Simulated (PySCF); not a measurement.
From results back to the method.

Species: TiF4(dth), C4H10F4S2Ti (singlet state).
SMILES: `C[S]1CC[S](C)->[Ti]<-1([F])([F])([F])[F]`

The closed-shell ground state was solved 3 times with PySCF (density fitting, gas phase), always in the pcSseg-1 (pcSseg-2 on Ti) basis (307 functions), with these functionals: B3LYP, PBE and PBE0. Isolated species at its PBE0-D3(BJ)/def2-SVP geometry, gas phase.

```
row  total energy (Eh)  HOMO (eV)  LUMO (eV)  dipole (D)
  P         -2202.8720      -7.78      -2.05        6.91
  Q         -2203.9909      -7.52      -2.35        6.80
  R         -2202.8037      -6.44      -2.90        6.59
```

**Question.** Which functional belongs to which row?

**Answer.** P = PBE0, Q = B3LYP, R = PBE. By rising HOMO–LUMO gap: PBE (GGA) 3.54 eV; B3LYP (global hybrid, 20 % exact exchange) 5.17 eV; PBE0 (global hybrid, 25 % exact exchange) 5.73 eV. Total energies of different functionals aren't bounds to one another; each is stationary for its own functional.

Wall times with 21 atoms in the input: B3LYP/pcSseg-1 Ti:pcSseg-2 NMR shielding, 56 s; PBE/pcSseg-1 Ti:pcSseg-2 NMR shielding, 72 s; PBE0/pcSseg-1 Ti:pcSseg-2 NMR shielding, 87 s. They ran on 2 threads of AMD EPYC 7B13. Each time covers all that its run computed. The hosts were shared with other jobs, which can slow a run.
